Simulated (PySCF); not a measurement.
**Polarisability and C₆ of At- (astatine, charge -1)**

[Rn], closed-shell 1S. Computed with PySCF 2.14 in def2-QZVPPD with the def2 core potential (60 electrons) (8s7p5d4f1g, 91 functions), with scalar relativity through the core potential. Coupled (time-dependent) response in atomic units; α is the mean over directions.

```json
{"method": "B97-3", "mean α (bohr³)": "86.33", "C₆ (like pair)": "1390", "S(−4)": "2109"}
```

S(−4) is the Cauchy moment in α(ω) = α(0) + S(−4) ω² + …

α(iu) at B97-3:

| u (hartree) | α(iu) (bohr³) |
| --- | --- |
| 0 | 86.33 |
| 0.0500 | 81.50 |
| 0.100 | 70.71 |
| 0.200 | 49.41 |
| 0.300 | 35.19 |
| 0.500 | 20.28 |
| 0.750 | 12.14 |
| 1.00 | 8.230 |
| 1.50 | 4.703 |
| 2.00 | 3.151 |
| 3.00 | 1.762 |
| 5.00 | 0.7950 |

For an ion, C₆ is the dispersion term alone; charge-induced terms of lower order in 1/R come first.

Energies and moments cover only the electrons outside the core potential. Spin-orbit coupling, which splits the p, d and f shells strongly at this Z, is absent.
